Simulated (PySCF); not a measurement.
Species: C$_{2}$H$_{6}$Zn, net charge 0, singlet state. SMILES: [CH3][Zn][CH3]
Geometry: optimised at B3LYP-D3(BJ)/def2-TZVP (unnamed code).

Dispersion corrections to the total energy (kcal/mol) from the dftd3 and dftd4 libraries through PySCF: D3(BJ) without and D4 with the three-body term, each with the damping fitted for the functional named.

```csv
functional,D3(BJ),D4
TPSSh,-3.33,-3.13
revPBE,-7.47,-8.62
HSE06,-1.91,-2.00
BHLYP,-4.17,-3.12
r2SCAN,-0.78,[?]
LC-wPBE,-2.74,[?]
PW6B95,[?],-2.31
```

Task: What belongs in the gaps?

Result: 
- r2SCAN, D4: -0.63
- LC-wPBE, D4: -2.87
- PW6B95, D3(BJ): -1.51
